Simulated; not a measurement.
A small benchmark: atomisation enthalpy at 298 K

10 molecules holding an element from Na to Cl; the atomisation enthalpy at 298 K in kJ/mol, computed less measured. Shapes, held fixed at every level: PBE0-D4/def2-TZVP. Flexible molecules stand in one conformer, not always the lowest. Thermal terms are harmonic and unscaled (PBE0-D4/def2-TZVP); the spin-orbit lowering of the free atoms is taken from their spectra. Programs: an electronic-structure code. Measured values: Active Thermochemical Tables, CRC Handbook of Chemistry and Physics, NIST-JANAF tables.

Levels: A = wB97X-V/def2-TZVPP; B = MP2/def2-TZVPP; C = CCSD/def2-TZVPP; D = CCSD(T)/CBS estimate.

```tsv
molecule	from tabulated heats	A	B	C	D
Cl2 (chlorine)	243	-5	-9	-45	-1
SF2 (sulfur difluoride)	732	+2	-1	-89	-5
SO3 (sulfur trioxide)	1420	-14	+49	-178	-11
CHClF2 (difluorochloromethane)	1698	+6	+25	-99	-2
PH2(PH2) (diphosphine)	1484	+39	-104	-82	-5
S8 (cyclooctasulfur)	2115	+28	-49	-336	+7
C3H6S2 (1,3-dithiolane)	4003	-3	-64	-214	-25
C3H7Cl (2-chloropropane)	3943	0	-52	-143	-3
C4H10S2 (diethyl disulfide)	5681	+12	-92	-242	-6
C5H10S (thiane)	6105	+12	-72	-241	-11
```

Q: Sum up the errors.

A: 
| level | kind | mean error | mean absolute error | worst case |
| --- | --- | --- | --- | --- |
| wB97X-V/def2-TZVPP | range-separated hybrid | +7.7 | 12.1 | PH2(PH2) |
| MP2/def2-TZVPP | perturbation theory | -36.9 | 51.7 | PH2(PH2) |
| CCSD/def2-TZVPP | coupled cluster or CI | -166.9 | 166.9 | S8 |
| CCSD(T)/CBS estimate | coupled cluster or CI | -6.2 | 7.6 | C3H6S2 |

On this set CCSD(T)/CBS estimate has the smallest mean absolute error and CCSD/def2-TZVPP the largest. MP2/def2-TZVPP is too low in 8 of 10; CCSD/def2-TZVPP is too low in 10 of 10; CCSD(T)/CBS estimate is too low in 9 of 10. The heats of SF2, PH2(PH2), C3H7Cl come from older tables and can be uncertain by 10 kJ/mol or more. Correlated wave functions converge slowly with the basis. CCSD also lacks the triples, which bind further. The CBS estimate extrapolates MP2 from def2-TZVPP and def2-QZVPP and adds CCSD(T) − MP2 in the triple-zeta set, cores frozen. The set is small.

Cost: 30 of the runs behind this (inputs of 2 to 16 atoms) needed 0.95 s to 6.8 min of wall time each (median 9.8 s), on 2 to 4 threads of various AMD EPYC, Arm Neoverse and Intel Xeon processors (where recorded), plus one NVIDIA H100 GPU for 9 of the runs. Some hosts and some GPUs were shared with other jobs. The program was a development build.
